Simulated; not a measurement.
The einsteinium ion Es2+, configuration [Rn] 5f10 6f1 (not the ground configuration). All-electron calculation, Dirac Kohn-Sham, PBE, spin-unpolarised, spherical densities, finite nucleus; open shells fill j = l - 1/2 first; Fermi nuclear charge, rms radius 5.85 fm (estimated from 0.836 A^(1/3) + 0.57 fm). Program: a radial shooting solver on a logarithmic mesh with Libxc functionals.

Radial electron density D(r) = 4 pi r^2 rho(r):

```
   r/bohr * D(r) (the largest magnitude, 190, reaches the edge; | marks zero)
 0.001166 |           *
 0.001632 |                *
 0.002283 |                       *
  0.00317 |                               *
 0.004436 |                                       *
 0.006207 |                                            *
 0.008686 |                                             *
  0.01206 |                                          *
  0.01687 |                                       *
  0.02361 |                                             *
  0.03278 |                                                      *
  0.04586 |                                                     *
  0.06418 |                                             *
  0.08981 |                                                    *
   0.1247 |                                                   *
   0.1745 |                                    *
   0.2441 |                                        *
   0.3389 |                              *
   0.4742 |               *
   0.6636 |             *
   0.9286 |       *
    1.289 |    *
    1.804 | *
    2.524 *
    3.504 *
    4.903 *
    6.861 *
    9.601 *
    13.33 *
```

D(r) has 5 maxima, at r = 0.00764, 0.0379, 0.106, 0.258, 5.27 bohr, and minima at 0.0162, 0.0663, 0.186, 3.98 bohr, inside which lie 2.11, 10.78, 30.21, 96.16 electrons.

Timing: the run behind this took 0.17 s (wall time) on one thread (processor not recorded).
